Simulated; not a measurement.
The numbers below are computed, except where a source is named.
Cl+, 16 electrons, occupied as [Ne] 3s2 3p3 4f1 (not the ground configuration). Code: a radial shooting solver on a logarithmic mesh with Libxc functionals. Model: non-relativistic Kohn-Sham, TPSS, spin-unpolarised, spherical densities, point nucleus; meta-GGA in the generalised Kohn-Sham scheme.

Unscreened Slater integrals over Kohn-Sham orbitals (cm^-1).

integral,value
"F0(4f,4f)",22562
"F2(4f,4f)",12771
"F4(4f,4f)",8600.3
"F6(4f,4f)",6394.5
"F0(4f,3p)",28014
"F2(4f,3p)",2088.9
"G2(4f,3p)",260.36
"G4(4f,3p)",167.44
"F0(4f,3s)",28021
"G3(4f,3s)",118.84
"F0(4f,2p)",28031
"F2(4f,2p)",150.62
"G2(4f,2p)",0.60737
"G4(4f,2p)",0.38650
"F0(3p,3p)",123550
"F2(3p,3p)",62832
"F0(3p,3s)",129540
"G1(3p,3s)",86549
"F0(3p,2p)",167550
"F2(3p,2p)",29531
"G0(3p,2p)",11799
"G2(3p,2p)",11855
"F0(3s,3s)",136520
"F0(3s,2p)",180870
"G1(3s,2p)",13715
"F0(2p,2p)",494680
"F2(2p,2p)",229800

Derived for the open shells (J is the average intra-shell exchange parameter used in DFT+U). 3p: J = F2/5 = 12570 cm^-1. 4f: F4/F2 = 0.673, F6/F2 = 0.501, J = (286 F2 + 195 F4 + 250 F6)/6435 = 1077 cm^-1.

Time and hardware: the run behind this took 0.17 s of wall time on one thread of Arm Neoverse V2. The host was shared with other jobs, which can slow a run.
